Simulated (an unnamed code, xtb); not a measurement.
One start, two levels: Ge(Me)3Cl (intended: SMILES [CH3][Ge]([CH3])([CH3])[Cl]), torsions set: C1-Ge2-C3-H9 = -60 deg, C1-Ge2-C4-H12 = 60 deg.

```xyz
14

C     -1.7714    -0.4974     0.5322
Ge     0.0213     0.3276     0.2452
C      0.2513     1.0091    -1.6159
C      1.4965    -0.9024     0.7846
Cl     0.1231     2.0249     1.5335
H     -1.8692    -1.4096    -0.0499
H     -1.9132    -0.7408     1.5808
H     -2.5569     0.1906     0.2322
H      0.1442     0.1935    -2.3295
H     -0.4935     1.7659    -1.8416
H      1.2388     1.4472    -1.7400
H      1.4560    -1.8197     0.2043
H      1.4093    -1.1554     1.8393
H      2.4640    -0.4339     0.6246
```
Charge 0, spin multiplicity 1.

With GFN2-xTB as run in xtb the first stationary point (minimum) lies 0.13 kJ/mol below the start; the intended bonds are there; point group C3v.

Question: What does PBE0/def2-TZVP, restricted as run in the unnamed code give from the same start?

Answer: The same connectivity: the first stationary point (minimum) lies 7.63 kJ/mol below the start; the intended bonds are there; point group C3v.
Bond lengths (Å): C1–Ge2 1.947, C1–H6 1.092, C1–H7 1.091, C1–H8 1.091, Ge2–C3 1.947, Ge2–C4 1.947, Ge2–Cl5 2.184, C3–H9 1.092, C3–H10 1.091, C3–H11 1.091, C4–H12 1.092, C4–H13 1.091, C4–H14 1.091; angles (°): Ge2–C1–H6 110.2, Ge2–C1–H7 110.1, Ge2–C1–H8 110.2, H6–C1–H7 108.8, H6–C1–H8 108.8, H7–C1–H8 108.7, C1–Ge2–C3 112.7, C1–Ge2–C4 112.7, C1–Ge2–Cl5 106.0, C3–Ge2–C4 112.7, C3–Ge2–Cl5 106.0, C4–Ge2–Cl5 106.0, Ge2–C3–H9 110.2, Ge2–C3–H10 110.1 (the first ones only).  Bonds are judged by distance (1.2 times the sum of covalent radii, 1.32 for bridging hydrogen, 1.5 where pieces are held stiffly; atoms across a flat four-ring of two O, N, S or halogen bridges, and doubly bridged s-block atoms, are not joined).
